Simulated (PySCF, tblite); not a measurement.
Isomers of C5H12Si. Level: GFN2-xTB in tblite, geometry and Hessian alike; calculated harmonic values, unscaled, isolated species. Against measured fundamentals such values can be off by several per cent, at times by over 20. Modes of hydrogen on silicon can be 10 to 20 % off. One conformer each.

Electronic energies: PBE0-D3(BJ)/def2-SVP at its own geometries (PySCF, gas phase).

| SMILES | electronic energy, lowest = 0 (kcal/mol) |
| --- | --- |
| [SiH3]CC1CCC1 | 33.2 |
| C/C=C(\C)C[SiH3] | 31.3 |
| CC(C)[C@H]1C[SiH2]1 | 38.9 |
| C=CCCC[SiH3] | 36.3 |
| C[SiH]1CCCC1 | 0.0 |

How do GFN2-xTB zero-point energies change the relative energies?

```
             SMILES  ZPE (kcal/mol)  of it from modes above 1550 cm⁻¹  electronic (kcal/mol)  with ZPE, lowest = 0 (kcal/mol)  lowest mode (cm⁻¹)  rings
       C[SiH]1CCCC1            98.0                              50.3                    0.0                              0.0                  83      1
   C/C=C(\C)C[SiH3]            92.7                              50.9                   31.3                             26.0                  28      0
      [SiH3]CC1CCC1            95.1                              48.2                   33.2                             30.3                  77      1
       C=CCCC[SiH3]            93.4                              50.8                   36.3                             31.7                  53      0
CC(C)[C@H]1C[SiH2]1            95.8                              49.9                   38.9                             36.7                  79      1
```

The zero-point energies span 5.3 kcal/mol, from `C/C=C(\C)C[SiH3]` to `C[SiH]1CCCC1`. The order is unchanged.

And how do the electronic energies of GFN2-xTB itself compare?

`C[SiH]1CCCC1` 0.0; `C/C=C(\C)C[SiH3]` 8.9; `[SiH3]CC1CCC1` 2.7; `C=CCCC[SiH3]` 16.5; `CC(C)[C@H]1C[SiH2]1` 24.7 kcal/mol, lowest = 0. Against the energies above, taken from the same isomer `C[SiH]1CCCC1`, the largest difference is 30.5 kcal/mol. The two levels were optimised apart and needn't hold the same conformer.

What do entropy and thermal enthalpy add at 298.15 K and 1 bar (rigid rotor, harmonic oscillator, one conformer each)?

| SMILES | point group | symmetry number | S (cal/(mol K)) | H − H(0) (kcal/mol) | ZPE + H − H(0) − TS (kcal/mol) |
| --- | --- | --- | --- | --- | --- |
| C[SiH]1CCCC1 | C1 | 1 | 85.3 | 5.48 | 78.1 |
| C/C=C(\C)C[SiH3] | C1 | 1 | 97.1 | 6.65 | 70.4 |
| [SiH3]CC1CCC1 | C1 | 1 | 87.0 | 5.55 | 74.7 |
| C=CCCC[SiH3] | C1 | 1 | 93.1 | 6.26 | 71.9 |
| CC(C)[C@H]1C[SiH2]1 | C1 | 1 | 87.1 | 5.84 | 75.7 |

Wall-clock times with 18 atoms in the input, where recorded: PBE0-D3(BJ)/def2-SVP geometry optimisation in PySCF (5 runs), 46 s to 2.5 min each. They ran on one thread of various Intel Xeon processors (where recorded). The times give a sense of scale. Some hosts were shared, so the times are rough.
